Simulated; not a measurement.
```yaml
crystal:
  periodic: [true, true, true]
  atoms:
    - {symbol: F, position_ang: [0.804532, 1.885892, 1.553744]}
    - {symbol: C, position_ang: [0.312601, 1.217227, 0.515485]}
    - {symbol: C, position_ang: [0.216505, -0.125344, 0.480261]}
    - {symbol: C, position_ang: [-0.357475, -0.775239, -0.748629]}
    - {symbol: Zn, position_ang: [-0.479092, 1.178044, -1.298347]}
    - {symbol: H, position_ang: [0.548722, -0.730291, 1.327418]}
    - {symbol: H, position_ang: [0.342195, -1.403063, -1.299325]}
    - {symbol: H, position_ang: [-1.295889, -1.304425, -0.586409]}
basis:
  gaussian: {orbitals: def2-SVPD}
total_charge: -1
magnetization: {spin_polarized: true, initial_magnetization: 1}
hamiltonian: {xc: {name: CAM-B3LYP}}
```

```sh
$ dft run in.yaml --threads 4 --pin off --events-out ev --progress --plain --max-ram 10444MiB
```

Q: How does the program answer? (An estimate is asked.)

A: the program gave: The program refused the input.
```
Error: YAML parse error: error: line 2 column 3: crystal: missing field `lattice` (a structure is typed as `lattice` and `atoms`, a molecule's as `atoms` in Å alone, or read from a run's directory, `checkpoint`)
 --> <input>:2:3
1 | crystal:
2 |   periodic: [true, true, true]
3 |   atoms:
4 |     - {symbol: F, position_ang: [0.804532, 1.885892, 1.553744]}
```
